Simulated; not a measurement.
Gas-phase electronic energies from the program, PBE0-D4/def2-TZVP geometries. CBS: MP2 limit from def2 TZ/QZ plus the TZ coupled-cluster correction, frozen cores. DFT in def2-TZVPP. B3LYP here is the variant with VWN-RPA as its local correlation; programs differ in this. Elements past krypton have def2 core potentials. For In outer-core shells are correlated without core-valence functions, which leaves a few kJ/mol of doubt a bond. Each species was taken in one conformer, which may not be the lowest.

Reaction (redistribution): `[OH][In]([F])[CH2]F` + `O[SiH](S)Cl` → `[OH][In]([F])[SH]` + `O[SiH](Cl)CF`

| level | ΔE (kJ/mol) | difference from CCSD(T)/CBS |
| --- | --- | --- |
| PBE-D4 | -34.5 | 8.5 |
| r2SCAN-D4 | -40.7 | 2.3 |
| PBE0-D4 | -40.4 | 2.6 |
| B3LYP-D4 | -41.4 | 1.6 |
| ωB97X-V | -44.1 | -1.1 |
| ωB97M-V | -43.5 | -0.5 |
| B2PLYP | -43.0 | 0.0 |
| PBE | -34.8 | 8.2 |
| r2SCAN | -40.6 | 2.4 |
| PBE0 | -40.7 | 2.3 |
| B3LYP | -42.3 | 0.7 |
| HF/def2-TZVPP | -59.3 | -16.3 |
| MP2/def2-TZVPP | -41.2 | 1.8 |
| SCS-MP2/def2-TZVPP | -43.5 | -0.5 |
| CCSD/def2-TZVPP | -45.3 | -2.3 |
| CCSD(T)/def2-TZVPP | -43.3 | -0.3 |
| HF/def2-QZVPP | -59.0 | -16.0 |
| MP2/def2-QZVPP | -40.9 | 2.1 |
| SCS-MP2/def2-QZVPP | -43.3 | -0.3 |
| HF/CBS(def2) | -59.0 | -16.0 |
| MP2/CBS(def2) | -40.9 | 2.1 |
| CCSD/CBS(def2) | -45.0 | -2.0 |
| CCSD(T)/CBS | -43.0 | 0 |

Largest T1 diagnostic among the species: 0.016.

From PBE to PBE0 (25 % exact exchange), in def2-TZVPP and without D4, ΔE moves by −5.9 kJ/mol. In def2-TZVPP, CCSD(T) changes the Hartree–Fock value by +16.1 kJ/mol (the triples alone add +2.1 kJ/mol) and MP2 changes it by +18.2 kJ/mol.

CCSD(T)/CBS has its own doubt, a few kJ/mol and more with outer-core shells, so smaller differences from it don't rank the levels.

Wall times of runs on species here (6 to 9 atoms): PBE-D4/def2-TZVPP single point (4 runs), 2.2 to 3.1 s each on 2 to 4 threads; wB97X-V/def2-TZVPP single point (4 runs), 6.5 to 11 s each on 2 to 4 threads; B97M-V/def2-TZVPP single point, 12 s on 2 threads; PBE0-D4/def2-TZVP vibrational analysis, 1.8 min on 2 threads. They ran on various AMD EPYC, Arm Neoverse and Intel Xeon processors. The hosts were shared with other jobs. The program was a development build.
